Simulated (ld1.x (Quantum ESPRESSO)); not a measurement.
Scattering properties, ultrasoft potential for germanium

germanium (Ge), ultrasoft, made with ld1.x (Quantum ESPRESSO) 7.5 (PBE, scalar-relativistic). Core [Ar], reference 3d10 4s1 4p0 (charge +3). Waves: 4s (bound): rcut 1.70, rcutus 1.80 bohr; 4s channel at -1.9 Ry: rcut 1.70, rcutus 1.80 bohr; 4p (bound, empty): rcut 1.25, rcutus 1.60 bohr; 4p channel at -0.9 Ry: rcut 1.25, rcutus 1.60 bohr; 3d (bound): rcut 0.90, rcutus 1.20 bohr; 3d channel at -2.9 Ry: rcut 0.90, rcutus 1.20 bohr. Local part: all-electron potential smoothed inside 1.35 bohr (lloc = -1). Core correction: none. Augmentation charge: PSQ, inside the norm-conserving radii.

The phase is arctan(r·u′/u) with u = r·R(r), unwrapped; energies in Ry, scanned from -7 to 5 Ry. A pole is an energy at which the radial function vanishes at the test radius. The pseudo phase is shifted by a multiple of π to meet the all-electron one at the reference energy, and phase errors are pseudo minus all-electron; the curves can meet again beyond the range given. Levels narrower than the energy grid can be missing from the lists of poles.

**Question.** For each channel, where are the poles, and over which energies does the pseudopotential scatter like the atom?

**Answer.**

```json
{"channel": "s", "radius (bohr)": "1.95", "reference energy (Ry)": "-2.97", "poles, all-electron": "0.01", "poles, pseudo": "0.00, 2.27", "unbroken range about the reference energy with phases within 0.05 rad": "below 2.0", "phase error 1 Ry above the reference energy (rad)": "+0.000"}
{"channel": "p", "radius (bohr)": "1.95", "reference energy (Ry)": "-2.21", "poles, all-electron": "1.61", "poles, pseudo": "0.49, 1.75", "unbroken range about the reference energy with phases within 0.05 rad": "below 0.5", "phase error 1 Ry above the reference energy (rad)": "+0.000"}
{"channel": "d", "radius (bohr)": "1.95", "reference energy (Ry)": "-4.64", "poles, all-electron": "-4.52, 4.28", "poles, pseudo": "-4.52, 4.32", "unbroken range about the reference energy with phases within 0.05 rad": "the whole range", "phase error 1 Ry above the reference energy (rad)": "+0.000"}
```

Phases in the s channel:

```json
{"E (Ry)": "-7.00", "all-electron": "1.268", "pseudo": "1.267"}
{"E (Ry)": "-6.74", "all-electron": "1.253", "pseudo": "1.252"}
{"E (Ry)": "-6.48", "all-electron": "1.236", "pseudo": "1.236"}
{"E (Ry)": "-6.22", "all-electron": "1.216", "pseudo": "1.216"}
{"E (Ry)": "-5.96", "all-electron": "1.193", "pseudo": "1.193"}
{"E (Ry)": "-5.70", "all-electron": "1.166", "pseudo": "1.165"}
{"E (Ry)": "-5.44", "all-electron": "1.132", "pseudo": "1.132"}
{"E (Ry)": "-5.18", "all-electron": "1.090", "pseudo": "1.090"}
{"E (Ry)": "-4.92", "all-electron": "1.036", "pseudo": "1.036"}
{"E (Ry)": "-4.66", "all-electron": "0.966", "pseudo": "0.966"}
{"E (Ry)": "-4.40", "all-electron": "0.869", "pseudo": "0.869"}
{"E (Ry)": "-4.14", "all-electron": "0.731", "pseudo": "0.731"}
{"E (Ry)": "-3.88", "all-electron": "0.529", "pseudo": "0.529"}
{"E (Ry)": "-3.62", "all-electron": "0.235", "pseudo": "0.235"}
{"E (Ry)": "-3.36", "all-electron": "-0.144", "pseudo": "-0.144"}
{"E (Ry)": "-3.10", "all-electron": "-0.525", "pseudo": "-0.525"}
{"E (Ry)": "-2.84", "all-electron": "-0.822", "pseudo": "-0.822"}
{"E (Ry)": "-2.58", "all-electron": "-1.027", "pseudo": "-1.027"}
{"E (Ry)": "-2.32", "all-electron": "-1.167", "pseudo": "-1.167"}
{"E (Ry)": "-2.06", "all-electron": "-1.266", "pseudo": "-1.266"}
{"E (Ry)": "-1.80", "all-electron": "-1.338", "pseudo": "-1.338"}
{"E (Ry)": "-1.54", "all-electron": "-1.393", "pseudo": "-1.393"}
{"E (Ry)": "-1.28", "all-electron": "-1.437", "pseudo": "-1.437"}
{"E (Ry)": "-1.02", "all-electron": "-1.473", "pseudo": "-1.473"}
{"E (Ry)": "-0.76", "all-electron": "-1.503", "pseudo": "-1.503"}
{"E (Ry)": "-0.50", "all-electron": "-1.529", "pseudo": "-1.529"}
{"E (Ry)": "-0.24", "all-electron": "-1.551", "pseudo": "-1.552"}
{"E (Ry)": "0.02", "all-electron": "-1.571", "pseudo": "-1.572"}
{"E (Ry)": "0.28", "all-electron": "-1.590", "pseudo": "-1.591"}
{"E (Ry)": "0.54", "all-electron": "-1.607", "pseudo": "-1.608"}
{"E (Ry)": "0.80", "all-electron": "-1.623", "pseudo": "-1.625"}
{"E (Ry)": "1.06", "all-electron": "-1.638", "pseudo": "-1.642"}
{"E (Ry)": "1.32", "all-electron": "-1.653", "pseudo": "-1.659"}
{"E (Ry)": "1.58", "all-electron": "-1.667", "pseudo": "-1.680"}
{"E (Ry)": "1.84", "all-electron": "-1.682", "pseudo": "-1.710"}
{"E (Ry)": "2.10", "all-electron": "-1.697", "pseudo": "-1.859"}
{"E (Ry)": "2.36", "all-electron": "-1.712", "pseudo": "-4.777"}
{"E (Ry)": "2.62", "all-electron": "-1.729", "pseudo": "-4.830"}
{"E (Ry)": "2.88", "all-electron": "-1.746", "pseudo": "-4.855"}
{"E (Ry)": "3.14", "all-electron": "-1.764", "pseudo": "-4.876"}
{"E (Ry)": "3.40", "all-electron": "-1.784", "pseudo": "-4.896"}
{"E (Ry)": "3.66", "all-electron": "-1.807", "pseudo": "-4.917"}
{"E (Ry)": "3.92", "all-electron": "-1.832", "pseudo": "-4.940"}
{"E (Ry)": "4.18", "all-electron": "-1.862", "pseudo": "-4.965"}
{"E (Ry)": "4.44", "all-electron": "-1.896", "pseudo": "-4.993"}
{"E (Ry)": "4.70", "all-electron": "-1.938", "pseudo": "-5.026"}
{"E (Ry)": "4.96", "all-electron": "-1.989", "pseudo": "-5.065"}
```

The calculation behind this took 1.9 s on one thread (processor not recorded).
